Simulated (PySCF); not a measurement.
Numbering as in the mapped SMILES `[CH:1]#[C:2][C:3]1=[C:4]([CH2:5][Cl:6])[C:7](=[O:8])[O:9][C:10]1=[O:11]`. Each H is labelled by its parent atom.

[PySCF 2.14.0 with density-fitted response routines: structure optimised with GFN2-xTB; shielding tensors at PBE0/pcSseg-1 (GIAO); a single conformation; averaged over atoms made equivalent by symmetry, fast rotation or ring inversion; no solvent; relativity neglected]

Scale: TMS for $^{13}$C (σ = 186.93 ppm) (reference shieldings calculated alike).

**Question.** Do the $^{13}$C shifts follow the atomic charges (in e)? Tabulate both.

**Answer.** 
```tsv
atoms	hybridisation	δ (ppm)	σ para (ppm)	Hirshfeld	IAO	Mulliken	ESP-fitted
C7	sp2	171.4	-233	+0.21	+0.52	+0.64	+0.70
C10	sp2	167.3	-227	+0.22	+0.53	+0.62	+0.76
C4	sp2	155.2	-232	+0.00	-0.03	-0.31	+0.04
C3	sp2	135.3	-209	+0.01	-0.05	-0.30	-0.19
C1	sp	119.0	-193	-0.04	-0.15	-0.34	-0.36
C2	sp	77.1	-133	-0.03	-0.03	+0.51	+0.09
C5	sp3	38.8	-93	-0.03	-0.25	-0.08	-0.47
```

Correlation coefficients of δ with charge over these carbons: Hirshfeld +0.70, IAO +0.74, Mulliken +0.21, ESP-fitted +0.72; with the paramagnetic shielding -0.99. Among the 4 sp2 carbons alone: Hirshfeld +0.84, IAO +0.87, Mulliken +0.86, ESP-fitted +0.93. With so few points, grouped by hybridisation, these coefficients are fragile. Charge is one influence among several: hybridisation and low-lying excitations act through the paramagnetic term.

Carbons that carry Cl, above all several Cl atoms, come out too deshielded, partly because spin–orbit coupling is missing. Shifts are as computed. Against solution values, carbons near 30 ppm lie about +3 ppm off and those near 130 ppm about +5 ppm; carbons on Cl a further +6 ppm. Of 1211 compounds with measured shifts, 218 miss one by over three times the rms of a fit or turn the order of signals round; such compounds aren't used in these exercises.

Timing: the PBE0/pcSseg-1 NMR shielding run behind this (14 atoms in its input) needed 79 s of wall time on one thread of Arm Neoverse N1, with a peak memory of 0.94 GiB. The host was shared, so the time is rough.
